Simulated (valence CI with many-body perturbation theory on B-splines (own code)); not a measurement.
# Valence orbitals of Ac²⁶⁺

Level of theory: relativistic CI+MBPT: three valence electrons over a frozen Dirac-Fock core [Kr] 4d10 4f14, radial functions for each j: 11 s, 11 p, 9 d, 7 f, 5 g, 2 h, 1 i, with the one-electron correlation potential Σ1 (screened to all orders), the two-electron term Σ2, the three-electron term Σ3, Breit, model QED; selected single and double excitations, second order for the rest (own B-spline code, finite nucleus).

No measured spectrum was set against this ion. As an estimate, large intervals hold to a few tenths of a per cent, small ones and those within an open d or f shell to about a per cent. The list stops below the first excitations out of the core.

These are the spectroscopic orbitals of the CI (the correlating ones are not listed), shaped by the core and the other valence electrons. h is the expectation value of the core's Dirac-Fock operator, without the valence repulsion; Σ1 is computed up to l = 3 at one energy for each symmetry, that of its lowest orbital but kept below the first core excitation, so for empty shells it is not the orbital's own correlation shift; Breit and QED include the response of the core.

| Orbital | h (hartree) | Σ1 (cm⁻¹) | Breit (cm⁻¹) | QED (cm⁻¹) | ⟨r⟩ (bohr) |
| --- | --- | --- | --- | --- | --- |
| 5s1/2 | -34.04 | -24748 | 6572 | 5487 | 0.6640 |
| 6s1/2 | -20.349 | -8105 | 2883 | 2405 | 1.110 |
| 7s1/2 | -13.604 | -3819 | 1506 | 1276 | 1.665 |
| 8s1/2 | -9.7481 | -2156 | 901 | 764 | 2.330 |
| 5p1/2 | -31.754 | -24206 | 10008 | 520 | 0.6818 |
| 6p1/2 | -19.232 | -7983 | 4395 | 227 | 1.147 |
| 7p1/2 | -12.978 | -3867 | 2351 | 124 | 1.718 |
| 8p1/2 | -9.3624 | -2214 | 1426 | 75.0 | 2.398 |
| 5p3/2 | -29.61 | -19074 | 5059 | 820 | 0.7342 |
| 6p3/2 | -18.237 | -6740 | 2305 | 373 | 1.212 |
| 7p3/2 | -12.427 | -3360 | 1433 | 206 | 1.796 |
| 8p3/2 | -9.0239 | -1955 | 879 | 127 | 2.490 |
| 5d3/2 | -26.018 | -15709 | 3525 | -224 | 0.7750 |
| 6d3/2 | -16.445 | -6060 | 1693 | -107 | 1.284 |
| 7d3/2 | -11.4 | -3170 | 965 | -60.5 | 1.899 |
| 5d5/2 | -25.616 | -14748 | 2222 | -27.2 | 0.7890 |
| 6d5/2 | -16.248 | -5774 | 1064 | -12.7 | 1.301 |
| 7d5/2 | -11.287 | -3035 | 620 | -7.1 | 1.919 |
| 5f5/2 | -21.273 | -11087 | 795 | -173 | 0.8558 |
| 6f5/2 | -14.076 | -5017 | 441 | -91.0 | 1.408 |
| 5f7/2 | -21.175 | -10805 | 223 | -105 | 0.8608 |
| 6f7/2 | -14.025 | -4892 | 120 | -55.7 | 1.414 |
| 5g7/2 | -17.396 |  | 93.2 | -16.3 | 0.9248 |
| 5g9/2 | -17.392 |  | -69.4 | -5.1 | 0.9253 |

Among the shells of the start configuration 5s2 5p1, Σ1 is largest in size for 5s1/2, where it is 0.33 % of h.

Lowest root of each symmetry, sizes in configuration state functions:

```csv
J,Parity,Roots,Reference,Variational,Second order,Change by selected CI (cm⁻¹),Change by second order (cm⁻¹)
1/2,even,3,50,3716,9881,-2325,-1
3/2,even,3,80,5933,18170,-1029,-2
5/2,even,2,85,6059,19672,-1702,-3
1/2,odd,1,52,1862,8118,-2154,-2
3/2,odd,2,85,4522,16369,-2002,-2
```

Timing: the calculation behind this needed 74 s on one thread of Arm Neoverse V2. The host was shared with other jobs.
